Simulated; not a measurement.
Basis sets compared for AlMe2F (C2H6AlF). The state is a singlet with charge 0. Geometry PBE-D4/def2-SVP. The program on 4 threads of Arm Neoverse V2 on a shared host; times are rough, and most runs start from earlier orbitals.

Cartesian coordinates in Å:
```
Al 0.630 -0.222 -0.044
C -0.555 -0.578 -1.560
H -0.889 0.372 -2.031
H -1.478 -1.104 -1.232
H -0.071 -1.192 -2.346
C 0.126 0.731 1.589
H -0.633 0.154 2.161
H -0.338 1.713 1.356
H 0.989 0.910 2.262
F 2.219 -0.785 -0.153
```

Binding counts from free atoms (Al doublet, C triplet, H doublet, F doublet) in the same basis, without a counterpoise term.

```json
{"level": "HF/STO-3G", "functions": "30", "energy (Eh)": "-415.4331", "HOMO (eV)": "-8.54", "LUMO (eV)": "9.20", "binding per atom (eV)": "3.79", "wall time": "0.1 s"}
{"level": "HF/def2-TZVP", "functions": "166", "energy (Eh)": "-420.7604", "HOMO (eV)": "-11.04", "LUMO (eV)": "2.30", "binding per atom (eV)": "2.97", "wall time": "0.6 s"}
{"level": "PBE-D4/def2-SVP", "functions": "90", "energy (Eh)": "-421.6217", "HOMO (eV)": "-6.55", "LUMO (eV)": "-1.00", "binding per atom (eV)": "3.94", "wall time": "0.6 s"}
{"level": "PBE-D4/def2-TZVP", "functions": "166", "energy (Eh)": "-421.9262", "HOMO (eV)": "-6.66", "LUMO (eV)": "-1.12", "binding per atom (eV)": "3.92", "wall time": "1.1 s"}
{"level": "r2SCAN-D4/def2-TZVP", "functions": "166", "energy (Eh)": "-422.1544", "HOMO (eV)": "-6.93", "LUMO (eV)": "-0.75", "binding per atom (eV)": "3.89", "wall time": "2.3 s"}
{"level": "PBE0-D4/def2-SVP", "functions": "90", "energy (Eh)": "-421.6650", "HOMO (eV)": "-7.91", "LUMO (eV)": "-0.23", "binding per atom (eV)": "3.89", "wall time": "0.75 s"}
{"level": "PBE0-D4/def2-TZVP (with forces)", "functions": "166", "energy (Eh)": "-421.9637", "HOMO (eV)": "-7.96", "LUMO (eV)": "-0.34", "binding per atom (eV)": "3.87", "wall time": "1.9 s"}
```

Estimate the rows for PBE-D4/def2-TZVPD, r2SCAN-D4/def2-TZVPD, PBE0-D4/def2-TZVPD.


```csv
level,functions,energy (Eh),HOMO (eV),LUMO (eV),binding per atom (eV),wall time
PBE-D4/def2-TZVPD,211,-421.9278,-6.69,-1.16,3.92,1.8 s
r2SCAN-D4/def2-TZVPD,211,-422.1555,-6.95,-0.77,3.89,3.3 s
PBE0-D4/def2-TZVPD,211,-421.9650,-7.97,-0.51,3.87,2 s
```
